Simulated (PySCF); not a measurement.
Mean harmonic wavenumber (cm⁻¹) of eight silicon and germanium compounds: PBE-D3(BJ) beside B3LYP-D3(BJ), computed with PySCF for isolated molecules in the bases named; differences from unrounded values. The eight are the first of their class met in an unordered collection, after screening for sound electronic states; none was chosen by its value. Each level has its own optimised geometry.

```csv
molecule,basis,B3LYP-D3(BJ)
"GeH7NSSi, SMILES N[SiH2][S][GeH3]",def2-SVP,1119
"CH7ClO2Si2, SMILES OC[SiH2]O[SiH2]Cl",def2-SVP,1116
"C3H8OSi2, SMILES C1C=C[SiH2][Si@@H]1O",def2-SVP,1220
"B(Cl)(Me)(SiH3) (CH₆BClSi), SMILES CB([SiH3])Cl",def2-SVP,1198
"C3H4O2Si, SMILES O=C1CC(=O)[SiH2]1",def2-SVP,1093
"C₂H₁₃NSi₃, SMILES C([Si@H]([SiH2]N)C)[SiH3]",def2-SVP,1212
"C4H7NSi, SMILES C#CC(=C)[SiH2]N",def2-SVP,1260
"1,3-oxasiletane-2,4-dione (C₂H₂O₃Si), SMILES [SiH2]1C(=O)OC1=O",def2-SVP,939
```

### Question
Estimate the PBE-D3(BJ) values and say how PBE-D3(BJ) differs from B3LYP-D3(BJ) over the set. (An estimate is asked for; the answer gives what the named calculation found.)

### Answer

```json
[
 {"molecule": "GeH7NSSi, SMILES N[SiH2][S][GeH3]", "PBE-D3(BJ)": "1091", "difference": "-29"},
 {"molecule": "CH7ClO2Si2, SMILES OC[SiH2]O[SiH2]Cl", "PBE-D3(BJ)": "1082", "difference": "-34"},
 {"molecule": "C3H8OSi2, SMILES C1C=C[SiH2][Si@@H]1O", "PBE-D3(BJ)": "1184", "difference": "-35"},
 {"molecule": "B(Cl)(Me)(SiH3) (CH₆BClSi), SMILES CB([SiH3])Cl", "PBE-D3(BJ)": "1165", "difference": "-34"},
 {"molecule": "C3H4O2Si, SMILES O=C1CC(=O)[SiH2]1", "PBE-D3(BJ)": "1051", "difference": "-42"},
 {"molecule": "C₂H₁₃NSi₃, SMILES C([Si@H]([SiH2]N)C)[SiH3]", "PBE-D3(BJ)": "1178", "difference": "-33"},
 {"molecule": "C4H7NSi, SMILES C#CC(=C)[SiH2]N", "PBE-D3(BJ)": "1224", "difference": "-36"},
 {"molecule": "1,3-oxasiletane-2,4-dione (C₂H₂O₃Si), SMILES [SiH2]1C(=O)OC1=O", "PBE-D3(BJ)": "902", "difference": "-38"}
]
```
PBE-D3(BJ) lies below B3LYP-D3(BJ) in 8 and above it in 0 of the eight; the mean signed difference is -35 and the largest -42 cm⁻¹.
